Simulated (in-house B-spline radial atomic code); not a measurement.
# TDHF excitations of Fr VIII (Fr7+)

Method: TDHF. Computed with a B-spline radial code for spherical atoms: linear response of the closed shell [Xe] 4f14 5d10 6s2 with bare exchange (time-dependent Hartree-Fock); scalar-relativistic (spin-free one-electron X2C), finite nucleus, no spin-orbit coupling, no double excitations, S, P, D and F terms only; shells from n = 4 respond. Only terms of natural parity with L up to 3 were computed.

Spin-orbit coupling is strong here, so these LS terms don't match observed levels.

Command:
```bash
python run_td.py task.json out
```
Settings (radii: box in bohr, nucleus in fm):
```
Z                        87
electrons                80
configuration            [Xe] 4f14 5d10 6s2
hamiltonian              x2c
method                   hf
box_radius               12.81
rms_radius               5.6951
intervals                69
```

Time taken, with all properties: 2.1 s on 1 thread of Intel(R) Xeon(R) 6975P-C (Granite Rapids) (shared host).

The lowest states, in the order of their Tamm-Dancoff energies; the method's threshold (minus the highest occupied level) is 106.11 eV. Labels give the largest channel, * marks a mixed state, and oscillator strengths are full-response dipole values. Energies in eV:

```json
{"state": "6s → 6p 3P", "full response": "17.168", "Tamm-Dancoff": "17.510", "oscillator strength": "-"}
{"state": "6s → 6p 1P", "full response": "21.941", "Tamm-Dancoff": "22.407", "oscillator strength": "1.82"}
{"state": "6s → 5f 3F", "full response": "37.12", "Tamm-Dancoff": "37.27", "oscillator strength": "-"}
{"state": "6s → 5f 1F", "full response": "38.85", "Tamm-Dancoff": "38.93", "oscillator strength": "-"}
{"state": "6s → 6d 3D", "full response": "43.19", "Tamm-Dancoff": "43.20", "oscillator strength": "-"}
{"state": "6s → 6d 1D", "full response": "44.59", "Tamm-Dancoff": "44.63", "oscillator strength": "-"}
{"state": "6s → 7s 3S", "full response": "49.15", "Tamm-Dancoff": "49.17", "oscillator strength": "-"}
{"state": "6s → 7s 1S", "full response": "50.26", "Tamm-Dancoff": "50.31", "oscillator strength": "-"}
{"state": "6s → 7p 3P*", "full response": "57.34", "Tamm-Dancoff": "57.40", "oscillator strength": "-"}
{"state": "6s → 7p 1P", "full response": "57.97", "Tamm-Dancoff": "57.99", "oscillator strength": "0.145"}
{"state": "5d → 6p 3P*", "full response": "58.15", "Tamm-Dancoff": "58.19", "oscillator strength": "-"}
{"state": "5d → 6p 3F", "full response": "58.68", "Tamm-Dancoff": "58.84", "oscillator strength": "-"}
{"state": "5d → 6p 1F", "full response": "59.48", "Tamm-Dancoff": "59.56", "oscillator strength": "-"}
{"state": "5d → 6p 1P", "full response": "?", "Tamm-Dancoff": "?", "oscillator strength": "?"}
{"state": "6s → 6f 3F", "full response": "65.49", "Tamm-Dancoff": "65.51", "oscillator strength": "-"}
{"state": "6s → 6f 1F", "full response": "?", "Tamm-Dancoff": "?", "oscillator strength": "-"}
{"state": "6s → 7d 3D", "full response": "68.00", "Tamm-Dancoff": "68.01", "oscillator strength": "-"}
{"state": "6s → 7d 1D", "full response": "68.38", "Tamm-Dancoff": "68.39", "oscillator strength": "-"}
{"state": "6s → 8s 3S", "full response": "70.41", "Tamm-Dancoff": "70.41", "oscillator strength": "-"}
{"state": "6s → 8s 1S", "full response": "70.75", "Tamm-Dancoff": "70.77", "oscillator strength": "-"}
```

Q: Where does 6s → 6f 1F lie?

A: At 65.66 eV in full response, 65.68 eV in Tamm-Dancoff.

Q: Where does 5d → 6p 1P lie?

A: At 60.39 eV in full response, 60.49 eV in Tamm-Dancoff, oscillator strength 1.2.

Q: How large is the singlet-triplet splitting of 6s → 6p (P terms) in Tamm-Dancoff?

A: 4.9 eV, from the unrounded values.

Q: What polarisabilities and dispersion coefficient does the method give?

A: Dipole 4.228 bohr³, quadrupole 5.898 bohr⁵, C6 17.74 hartree·bohr⁶ for two such species.
